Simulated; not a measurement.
Results of a calculation; reference values are marked as such.
Lu57+, 14 electrons, occupied as [Ne] 3s2 3p2. Code: a radial shooting solver on a logarithmic mesh with Libxc functionals. Model: Dirac Kohn-Sham, BLYP, spin-unpolarised, spherical densities, point nucleus; open shells fill j = l - 1/2 first.

Spin-orbit splittings of the eigenvalues, e(l+1/2) - e(l-1/2), with zeta = 2 splitting/(2l+1) and mean radii in bohr:

| shell | occ. | splitting (eV) | zeta (eV) | <r> j=l-1/2 | <r> j=l+1/2 |
|---|---|---|---|---|---|
| 2p | 6 | 1148 | 765.2 | 0.06649 | 0.07382 |
| 3p | 2 | 303.3 | 202.2 | 0.1827 | 0.1936 |

Time and hardware: the run behind this took 0.06 s (wall time) on one thread (processor not recorded).
